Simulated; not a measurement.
Input (CCSD(T)/6-31G*):

Input:
```yaml
crystal:
  periodic: [false, false, false]
  atoms:
    - {symbol: N, position_ang: [-2.35388358, -0.51530140, 0.00542556]}
    - {symbol: C, position_ang: [-0.94510565, -0.28527752, -0.01842184]}
    - {symbol: C, position_ang: [-0.05040127, -1.32984222, -0.45439345]}
    - {symbol: C, position_ang: [1.21059688, -0.83090326, -0.40933916]}
    - {symbol: S, position_ang: [1.34156913, 0.87089460, 0.15325491]}
    - {symbol: C, position_ang: [-0.37934940, 0.91565415, 0.33121549]}
    - {symbol: H, position_ang: [-2.49143906, -1.51874260, -0.02950416]}
    - {symbol: H, position_ang: [-2.79251370, -0.14018567, 0.83770983]}
    - {symbol: H, position_ang: [2.15284762, -1.30840731, -0.65121140]}
    - {symbol: H, position_ang: [-0.87125906, 1.82234510, 0.65858223]}
basis:
  gaussian:
    orbitals: 6-31G*
total_charge: -1
magnetization: {spin_polarized: false}
correlation: {method: ccsd_t, electrons: outside_noble_gas}
```

Output:

```
Functional definition: HF
integrals: 0.14 GiB planned
1015 factors; integrals over basis functions are off by at most 1.1e-3 eV
0.66 GiB of device memory are held for the factors and their scratch space
mean field: 0.41 GiB planned
mean field evaluation 1: about -16477.5064 eV, gradient 3.0e1 eV
mean field evaluation 2: about -16477.6168 eV, gradient 3.0e1 eV
mean field evaluation 4: about -16480.5516 eV, gradient 5.0e0 eV
mean field evaluation 8: about -16480.6609 eV, gradient 5.4e-1 eV
mean field evaluation 16: about -16480.6648 eV, gradient 1.8e-6 eV
mean field -16480.66484873 eV, -605.6532621951 hartree, gradient 1.8e-6 eV, S^2 0.000000; 0 other end points of the search recorded, 0 dependent functions left out; unrestricted orbitals would lower it
10 core orbitals not correlated
reference -16480.66484873 eV, -605.6532621951 hartree; 16, 16 occupied and 76, 76 virtual orbitals, 1015 factors
second order -21.90440120 eV of doubles, -0.00000000 eV of singles
coupled cluster: 1.76 GiB planned
cycle   1  -22.03228317 eV  change   -1.3e-1 eV  update   1.3e-1
cycle   2  -22.69678684 eV  change   -6.6e-1 eV  update   4.0e-2
cycle   3  -22.86704348 eV  change   -1.7e-1 eV  update   2.3e-2
cycle   4  -22.86109654 eV  change    5.9e-3 eV  update   7.8e-3
cycle   5  -22.86175774 eV  change   -6.6e-4 eV  update   4.6e-3
cycle   6  -22.86181847 eV  change   -6.1e-5 eV  update   1.7e-3
cycle   7  -22.86072278 eV  change    1.1e-3 eV  update   8.1e-4
cycle   8  -22.86081245 eV  change   -9.0e-5 eV  update   2.8e-4
cycle   9  -22.86093601 eV  change   -1.2e-4 eV  update   1.2e-4
cycle  10  -22.86090330 eV  change    3.3e-5 eV  update   4.2e-5
cycle  11  -22.86092864 eV  change   -2.5e-5 eV  update   2.0e-5
cycle  12  -22.86093912 eV  change   -1.0e-5 eV  update   7.3e-6
coupled cluster: 1.76 GiB planned
perturbative correction -1.00658268 eV, -0.0369912312 hartree
Total energy: -16504.53237054 eV, -606.5303774434 hartree
```
